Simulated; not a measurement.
Pa, 91 electrons, occupied as [Rn] 5f(up 1.25, down 0.75) 6d(up 0.5, down 0.5) 7s2 (fractional occupations, a model configuration).

All-electron calculation, scalar-relativistic Kohn-Sham, PBEsol, spin-polarised, spherical densities, point nucleus. Program: a radial shooting solver on a logarithmic mesh with Libxc functionals.

Energy parts (eV):
| part | energy |
|---|---|
| total | -740128.41 |
| kinetic | 867556.92 |
| electron-nucleus | -1871352.35 |
| Hartree | 276076.00 |
| exchange-correlation | -12408.97 |

Orbitals (lengths in bohr, moments of r in powers of bohr; r(90%) holds 90 % of the orbital's charge):
orbital  occ.  eigenvalue (eV)   <1/r>  r(90%)      <r^2>      <r>
1s down     1        -113018.1   120.6  0.0256  0.0002695  0.01386
1s up       1        -113018.1   120.6  0.0256  0.0002695  0.01386
2s up       1        -21043.09   28.40  0.0909   0.004035  0.05823
2s down     1        -21043.09   28.40  0.0909   0.004035  0.05823
2p up       3        -17538.04   23.81  0.0885   0.003592  0.05413
2p down     3        -17538.04   23.81  0.0885   0.003592  0.05413
3s up       1        -5292.111   10.47   0.221    0.02585   0.1502
3s down     1        -5292.075   10.47   0.221    0.02585   0.1502
3p up       3        -4316.939   9.179   0.231    0.02764   0.1543
3p down     3        -4316.901   9.180   0.231    0.02764   0.1543
3d up       5        -3459.106   8.529   0.217    0.02299   0.1403
3d down     5        -3459.076   8.529   0.217    0.02299   0.1403
4s up       1        -1337.912   4.564   0.466     0.1198   0.3259
4s down     1        -1337.886   4.564   0.466     0.1198   0.3259
4p up       3        -1019.381   4.022   0.506     0.1396   0.3507
4p down     3        -1019.359   4.022   0.506     0.1396   0.3507
4d up       5        -694.8107   3.633   0.539     0.1527   0.3643
4d down     5        -694.7864   3.633   0.539     0.1527   0.3643
4f up       7        -348.9145   3.287   0.562     0.1539   0.3623
4f down     7        -348.8773   3.287   0.562     0.1539   0.3623
5s up       1        -294.6773   2.047   0.962     0.5194   0.6818
5s down     1        -294.5485   2.048   0.962     0.5192   0.6816
5p up       3        -196.9186   1.766    1.09     0.6620   0.7681
5p down     3        -196.7432   1.767    1.09     0.6616   0.7679
5d up       5         -93.1786   1.457    1.32     0.9346   0.9070
5d down     5         -92.9476   1.458    1.32     0.9338   0.9067
6s up       1         -45.8632  0.8725    2.14      2.539    1.508
6s down     1         -45.5897  0.8719    2.14      2.543    1.509
6p up       3         -22.5224  0.6933    2.69      3.906    1.862
6p down     3         -22.3022  0.6920    2.70      3.920    1.865
7s up       1          -4.2153  0.3046    5.99      19.04    4.106
7s down     1          -4.1719  0.3031    6.02      19.21    4.125
5f up    1.25          -2.4906  0.8532    2.68      3.337    1.609
6d up     0.5          -2.4298  0.3925    5.23      13.11    3.310
6d down   0.5          -2.3409  0.3887    5.30      13.41    3.345
5f down  0.75          -2.2451  0.8497    2.71      3.412    1.621

The highest occupied level is 5f down at -2.245 eV. The density falls to 0.001 e/bohr^3 at r = 5.42 bohr. Summed over all electrons, <r^2> = 106.4 bohr^2, which gives a Langevin (diamagnetic) susceptibility term of -84.3 x 10^-6 cm^3/mol. Spin moment in Bohr magnetons: 0.5.

The run behind this took 0.3 s of wall time on one thread (processor not recorded).
